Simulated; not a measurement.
Here is a job for the program.
Input:
```yaml
crystal:
  periodic: [false, false, false]
  atoms:
    - {symbol: O, position_ang: [-0.00000000, -0.00000000, -0.97800273]}
    - {symbol: S, position_ang: [0.00000000, 0.00000000, 0.48900137]}
basis:
  gaussian:
    orbitals: 6-31G__.json
hamiltonian:
  xc: {name: BHLYP}
magnetization: {spin_polarized: true, initial_magnetization: 2}
```
The basis file holds 6-31G** in the JSON format of the Basis Set Exchange.

Problem. Estimate the total energy that BHLYP/6-31G** in the program returns for this input.

Solution. -473.2953 Eh

Problem. Predict the <S^2> from BHLYP/6-31G**.

Solution. 2.013

Problem. What is the computed number of basis functions (BHLYP/6-31G**)?

Solution. 34
